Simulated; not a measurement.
Ideal-gas functions of ClH₄O₂Si₂, SMILES `O[SiH][SiH](O)Cl` radical at 298.15 K and 1 bar, from a frequency run at PBE0-D4/def2-TZVP.

Molar mass 127.66 g/mol, point group C1 (symmetry number 1), electronic degeneracy 2, moments of inertia 123.791, 372.547, 466.836 u Å². Harmonic wavenumbers (cm⁻¹, unscaled): 50, 84, 160, 176, 192, 230, 276, 416, 530, 536, 695, 760, 803, 828, 852, 906, 952, 2160, 2215, 3895, 3912.

Use S(trans) = R[1.5 ln M + 2.5 ln T − 1.1517]; rotational temperatures θ = 24.2544 K / I; S(rot) = R[ln(√π/σ · √(T³/θAθBθC)) + 1.5]; for each mode x = 1.438777 ν̃/T, S = R[x/(eˣ − 1) − ln(1 − e⁻ˣ)] and H = RT x/(eˣ − 1); 1 cm⁻¹ = 0.0119627 kJ/mol; R = 8.31446 J/(mol·K).

Task: By hand: the entropy, in J/(mol·K).

Result: Translation 169.3. Rotation: θ = 0.1959, 0.0651, 0.052 K, giving 118.7. Vibration, mode by mode: 20.16, 15.88, 10.67, 9.92, 9.24, 7.86, 6.52, 3.79, 2.46, 2.40, 1.31, 1.01, 0.86, 0.78, 0.71, 0.57, 0.47, 0.00, 0.00, 0.00, 0.00, in all 94.6. Electronic 5.8. Sum 388.4 J/(mol·K).

Task: By hand: H − E and G − E in kJ/mol, counted from the electronic energy.

Result: Zero-point energy ½ × 20628 × 0.0119627 = 123.4; thermal vibration 14.6; translation, rotation and pV give 4 RT = 9.9. H − E = 147.9 kJ/mol, and G − E = 147.9 − 298.15 × 388.4/1000 = 32.1 kJ/mol.

Vibration gives 24 % of the entropy, 36.0 J/(mol·K) of it from the modes under 150 cm⁻¹: soft modes count most, and the harmonic formula is weakest for them. The sum counts one conformer and one mirror image; others add a mixing term.

Wall-clock times of runs on this molecule (9 atoms): PBE0-D4/def2-TZVP relaxation, 12 s; PBE0-D4/def2-TZVP vibrational analysis, 44 s. They ran on one NVIDIA H100 GPU, with 2 threads (processor not recorded). Some GPUs were shared, so the times are rough. The program was a development build.
